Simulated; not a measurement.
Caution: the restricted solution is unstable towards spin-unrestricted or complex orbitals, so a lower solution exists and this singlet may not be the ground state.  The multiplicity was assumed; other spin states weren't computed. def2 core potentials replace the inner electrons of Mo.

B3LYP has the VWN-RPA correlation part, as in Gaussian. 

# CrMo(HCO2)4 (charge 0, multiplicity 1)

Method: B3LYP-D3(BJ)/def2-TZVP // r2SCAN-D4/def2-SVP.

- HOMO = -5.76 eV
- dipole moment = 0.094 e·Å
- LUMO = -2.44 eV
- HOMO–LUMO gap = 3.32 eV
- vertical ionisation energy (Delta-SCF) = 7.29 eV
- fall of the energy when the singlet is solved spin-unrestricted = 0.270 eV
- <S²> of the broken-symmetry singlet = 0.872
- total energy = -1870.0103 Ha
- cost = very roughly 40 core-minutes

```xyz
18

Cr     0.0003    -0.0013     0.8630
Mo    -0.0007     0.0019    -1.0599
O      1.9552    -0.0036     1.0834
O      2.0832    -0.0001    -1.1339
C      2.6278    -0.0025     0.0174
H      3.7318    -0.0037     0.0772
O      0.0025     1.9532     1.0876
O      0.0015     2.0860    -1.1294
C      0.0029     2.6281     0.0230
H      0.0046     3.7319     0.0852
O     -1.9544     0.0000     1.0854
O     -2.0847     0.0038    -1.1318
C     -2.6281     0.0021     0.0200
H     -3.7321     0.0026     0.0809
O     -0.0014    -1.9565     1.0812
O     -0.0026    -2.0820    -1.1362
C     -0.0025    -2.6279     0.0144
H     -0.0033    -3.7319     0.0729
```
